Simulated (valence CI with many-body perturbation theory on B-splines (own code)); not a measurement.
**Sg XLII: E2, M1 decay**

Calculated by relativistic CI+MBPT: five valence electrons over a frozen Dirac-Fock core [Kr] 4d10 4f14, a basis of 11 s, 11 p, 10 d, 8 f, 5 g, 2 h functions for each j, with the one-electron correlation potential Σ1 (screened to all orders), the two-electron term Σ2, the three-electron term Σ3, Breit, model QED; selected single and double excitations, second order for the rest, scaled by the run's own slope (own B-spline code, finite nucleus).

The last digits are not significant, and no measured levels were compared; by estimate large intervals hold to a few tenths of a per cent, small ones and those within an open d or f shell to about a per cent. The list stops below the first excitations out of the core. The start configuration was taken from a lighter ion of the sequence.

Lines 1 to 6 of 6 in falling wavelength, among levels below 2524100 cm⁻¹, chosen from the decays that carry over 1 % of a level's rate. Wavelengths and rates use the calculated energies. Electric multipoles are in the length gauge, E1 and E2 with the static RPA response of the core. Weak lines are less certain than strong ones. Lines between different terms over intervals too small for the method are left out, as are lines whose strength nearly cancels.

Levels are named by their leading jj configuration (3d3/2^4 stands for four electrons in 3d with j = 3/2), which in mixed levels can hold well under half, so a name can repeat and another be missing.

```json
{"λ vac (nm)": "6.957", "Upper": "(5s^2 5p1/2 5p3/2^2) J=3/2", "Lower": "(5s^2 5p1/2^2 5p3/2) J=3/2", "Type": "M1", "A (s⁻¹)": "4.88e+07", "Branch %": "92.5"}
{"λ vac (nm)": "6.957", "Upper": "(5s^2 5p1/2 5p3/2^2) J=3/2", "Lower": "(5s^2 5p1/2^2 5p3/2) J=3/2", "Type": "E2", "A (s⁻¹)": "3.97e+06", "Branch %": "7.5"}
{"λ vac (nm)": "6.801", "Upper": "(5s^2 5p1/2 5p3/2^2) J=5/2", "Lower": "(5s^2 5p1/2^2 5p3/2) J=3/2", "Type": "E2", "A (s⁻¹)": "1.48e+07", "Branch %": "60.9"}
{"λ vac (nm)": "6.801", "Upper": "(5s^2 5p1/2 5p3/2^2) J=5/2", "Lower": "(5s^2 5p1/2^2 5p3/2) J=3/2", "Type": "M1", "A (s⁻¹)": "8.28e+06", "Branch %": "34.2"}
{"λ vac (nm)": "6.600", "Upper": "(5s^2 5p1/2 5p3/2^2) J=1/2", "Lower": "(5s^2 5p1/2^2 5p3/2) J=3/2", "Type": "M1", "A (s⁻¹)": "2.71e+07", "Branch %": "68.6"}
{"λ vac (nm)": "6.600", "Upper": "(5s^2 5p1/2 5p3/2^2) J=1/2", "Lower": "(5s^2 5p1/2^2 5p3/2) J=3/2", "Type": "E2", "A (s⁻¹)": "1.19e+07", "Branch %": "30.2"}
```

A run of the calculation behind this took 2.2 min (wall time) on one thread of Arm Neoverse V1. The host was shared with other jobs.
